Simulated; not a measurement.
Program: an electronic-structure code.

The input (input.yaml):

```yaml
crystal:
  periodic: [false, false, false]
  atoms:
    - { symbol: Hf, position_ang: [-0.009184, 0.011001, 0.022312] }
    - { symbol: Cl, position_ang: [0.131179, 0.064621, 2.406765] }
    - { symbol: "N", position_ang: [1.8754, 0.02699, -0.734171] }
    - { symbol: H, position_ang: [2.544427, -0.747117, -0.632613] }
    - { symbol: H, position_ang: [2.324238, 0.768069, -1.282638] }
    - { symbol: "N", position_ang: [-0.884457, 1.697224, -0.68197] }
    - { symbol: H, position_ang: [-1.564018, 1.757012, -1.450001] }
    - { symbol: H, position_ang: [-0.797007, 2.62963, -0.258709] }
    - { symbol: F, position_ang: [-0.923878, -1.54743, -0.649974] }
basis:
  gaussian: { orbitals: def2-SVP }
hamiltonian:
  xc: pbe
  dispersion: d4
md:
  timestep: 0.5
  n_steps: 25
  ensemble: nvt_langevin
  temperature: 500.0
  initial_velocities: maxwell_boltzmann
  seed: 595596
  friction: 0.01
  dt: 0.5
```

Command:

```bash
$ dft run input.yaml --threads 4 --pin off --max-ram 5120MiB --backend cpu --events-out ev --progress --plain --runs-dir out
```

Q: What happens when this is run?

A: The input was rejected before any iteration.

```
Error: YAML parse error: error: line 26 column 3: unknown field `dt`, expected one of timestep, n_steps, ensemble, temperature, temperature_schedule, friction, pressure, stress_2d, fix_cell, beads, quantum_up_to, nose_hoover, initial_velocities, initial_site_velocities, seed, constraints, density_extrapolation, masses
  --> <input>:26:3
   |
24 |   seed: 595596
25 |   friction: 0.01
26 |   dt: 0.5
   |   ^ unknown field `dt`, expected one of timestep, n_steps, ensemble, temperature, temperature_schedule, friction, pressure, stress_2d, fix_cell, beads, quantum_up_to, nose_hoover, initial_velocities, initial_site_velocities, seed, constraints, density_extrapolation, masses
```

The PBE-D4/def2-SVP dynamics run behind this (9 atoms in its input) lasted 0.02 s of wall time on 4 threads of Arm Neoverse V1. The host was shared, so the time is rough. The program was a development build.
